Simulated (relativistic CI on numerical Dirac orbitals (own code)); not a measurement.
Radial Dirac CI calculation of Fl³⁺.

Command:

```sh
python run_levels.py task.json out
```

Input:

```
atom Fl  Z=114  charge=3  electrons=111
nucleus A=290  rms_radius_fm=6.1036
hamiltonian dirac-coulomb  breit=off  qed=on  c_scale=1
orbitals kli  potential=per-configuration
slater_scale 1
correlation none
mixing on
grid step=0.02 r_max=80.9
scf mixing=0.4 start=green max_iterations=150 tolerance=2e-08 node_fill=0.05
configurations
  [Rn] 5f14 6d10 7s
  [Rn] 5f14 6d9 7s2
end
```

Output:

```
SCF 1: [Rn] 5f14 6d10 7s
 iter      energy (Ha)   residual   last orbital (Ha)
    1    -49622.268385   3.76e+00     -3.07076
    2    -49703.302341   1.71e+00     -1.98645
    3    -49712.606973   5.56e-01     -1.68085
    4    -49713.766900   1.63e-01     -1.70341
    5    -49713.823039   3.12e-02     -1.66731
    6    -49713.825117   1.44e-02     -1.65621
    7    -49713.828419   2.01e-03     -1.65978
    8    -49713.829138   9.40e-04     -1.66080
    9    -49713.829012   1.62e-04     -1.66042
   10    -49713.828983   4.43e-06     -1.66036
   11    -49713.828983   1.95e-07     -1.66036
   12    -49713.828983   2.51e-08     -1.66036
   13    -49713.828983   1.59e-09     -1.66036
SCF 2: [Rn] 5f14 6d9 7s2
 iter      energy (Ha)   residual   last orbital (Ha)
    1    -49623.516001   3.75e+00     -3.07076
    2    -49703.155663   1.71e+00     -2.00266
    3    -49712.476106   5.54e-01     -1.69909
    4    -49713.626718   1.57e-01     -1.72122
    5    -49713.674313   3.32e-02     -1.68693
    6    -49713.675736   1.30e-02     -1.67476
    7    -49713.680777   6.96e-03     -1.68084
    8    -49713.679425   4.65e-04     -1.67899
    9    -49713.679399   1.27e-04     -1.67872
   10    -49713.679373   8.34e-06     -1.67869
   11    -49713.679372   4.13e-07     -1.67868
   12    -49713.679372   3.49e-08     -1.67868
   13    -49713.679372   1.53e-09     -1.67868
orbital energies (Ha): 5f5/2 -4.8791  5f7/2 -4.6123  6s -7.0696  6p1/2 -5.5590  6p3/2 -3.6424  6d3/2 -1.8871  6d5/2 -1.7216  7s -1.6604
configuration averages (Ha): Dirac-Coulomb, Breit, QED
  6d10 7s                     -49713.828983    0.000000   60.739663
  6d9 7s2                     -49713.679372    0.000000   60.743415
levels: no., configuration, term, J, E (cm-1), weight
   1 6d10 7s                2S   1/2              0.0  1.00
   2 6d9 7s2                2D   5/2          20362.3  1.00
   3 6d9 7s2                2D   3/2          53605.0  1.00
lowest total energy -49653.089321 Ha
end: converged
```

Against the reference input this run has: grid step 0.02, Breit term off. The reference run ends at -49567.416631 Ha with Breit and QED terms.

With so few configurations and no correlation, terms lie too far apart (by 10 to 50 % or more near neutrality), their order can be wrong, and levels of other configurations are missing.
